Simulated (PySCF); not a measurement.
Geometry (Å), X unknown:
```tsv
atom	x	y	z
X1	2.65	-0.06	0.56
C2	0.58	0.04	0.43
N3	-0.15	1.12	0.57
C4	-1.44	0.70	0.40
C5	-1.48	-0.66	0.17
N6	-0.17	-1.06	0.19
H7	-2.28	1.39	0.46
H8	-2.30	-1.35	-0.01
H9	0.18	-2.00	0.05
```

Total charge 0, multiplicity 1, PBE0-D3(BJ)/def2-SVP geometry.

GIAO shieldings of the other atoms, PBE0, dyall-v2z on X and pcJ-1 elsewhere, two-component X2C with screened spin–orbit coupling, gas phase (PySCF).

```tsv
atoms	spin-free (ppm)	with spin–orbit (ppm)
N3	-53.5	-53.0
N6	69.5	69.6
C2	53.9	107.1
C4	46.0	47.7
C5	60.3	60.9
H7	24.07	24.19
H8	24.24	24.36
H9	23.46	23.43
```

The difference holds spin–orbit coupling.

Q: What is X, and roughly what is its own shielding with spin–orbit coupling?

A: X is iodine (I); σ = 4829 ppm at X1. The compound is SMILES C1=CN=C(I)N1, C3H3IN2.

Time and hardware: of two timed runs behind this (PBE0/pcJ-1 I:dyall-v2z NMR shielding; inputs of 9 atoms), the shorter took 65 s of wall time and the longer 3.8 min, on one thread of Arm Neoverse V1. The hosts were shared with other jobs.
